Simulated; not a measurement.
Reactions of `FC(F)(F)C1=CC(C(F)(F)F)=[O+][Ga-]([F])([F])[O]1`.

Isolated molecules relaxed with PBE0-D4/def2-TZVP; ΔE leaves out vibrations. CCSD(T)/CBS is the MP2 limit (def2-TZVPP, def2-QZVPP) plus CCSD(T) − MP2 in def2-TZVPP, frozen cores. This one scheme is used for every species, atoms too. For atomizations the MP2-based limit and the directly extrapolated one differ by several kJ/mol either way, and by 10 to 25 for some Ge, Se and Sn compounds, so smaller differences from it don't rank the levels. Functionals use def2-TZVPP. Open shells (•) are unrestricted, without spin–orbit coupling. Spin–orbit coupling would lower the free atoms: a little for C, F, O; clearly for Ga. For Ga outer-core shells are correlated without core-valence functions, so the limit isn't a true one: a few kJ/mol of doubt a bond, and 10 to 20 or more in all where bonds break to atoms. Scalar relativity is left out up to krypton. Each species was taken in one conformer, which may not be the lowest.

| reaction | B97M-V (kcal/mol) | PBE0-D4 (kcal/mol) | CCSD(T)/CBS(def2) (kcal/mol) |
| --- | --- | --- | --- |
| `FC(F)(F)C1=CC(C(F)(F)F)=[O+][Ga-]([F])([F])[O]1` + `[OH][Al]([OH])[Cl]` → `[OH][Al-]1([Cl])[O]C(C(F)(F)F)=CC(C(F)(F)F)=[O+]1` + `[OH][Ga]([F])[F]` | -3.4 | -2.8 | -2.0 |
| `FC(F)(F)C1=CC(C(F)(F)F)=[O+][Ga-]([F])([F])[O]1` + HCl → `FC(F)(F)C1=CC(C(F)(F)F)=[O+][Ga-]([F])([Cl])[O]1` + H–F | -6.8 | -9.0 | -8.6 |
| `FC(F)(F)C1=CC(C(F)(F)F)=[O+][Ga-]([F])([F])[O]1` → 5 C• + 8 F• + Ga• + H• + 2 O• | 1833.5 | 1844.6 | 1826.5 |
| `FC(F)(F)C1=CC(C(F)(F)F)=[O+][Ga-]([F])([F])[O]1` + `CB(O)F` → `C[B-]1(F)OC(C(F)(F)F)=CC(C(F)(F)F)=[O+]1` + `[OH][Ga]([F])[F]` | 26.4 | 26.1 | 26.4 |

Largest T1 diagnostic: 0.015, for `FC(F)(F)C1=CC(C(F)(F)F)=[O+][Ga-]([F])([F])[O]1`.

Wall-clock times of runs on species here (2 to 20 atoms): CCSD(T)/def2-QZVPP single point (3 runs), 0.75 to 8.5 s each on 2 threads, plus one NVIDIA H100 GPU for one of the runs; CCSD(T)/def2-TZVPP single point (9 runs), 0.25 s to 1.9 min each on 2 to 11 threads, plus one NVIDIA H100 GPU for 5 of the runs. They ran on AMD EPYC 7R13 or Arm Neoverse V1 (where recorded). Some hosts and some GPUs were shared, so the times are rough. The program was a development build.
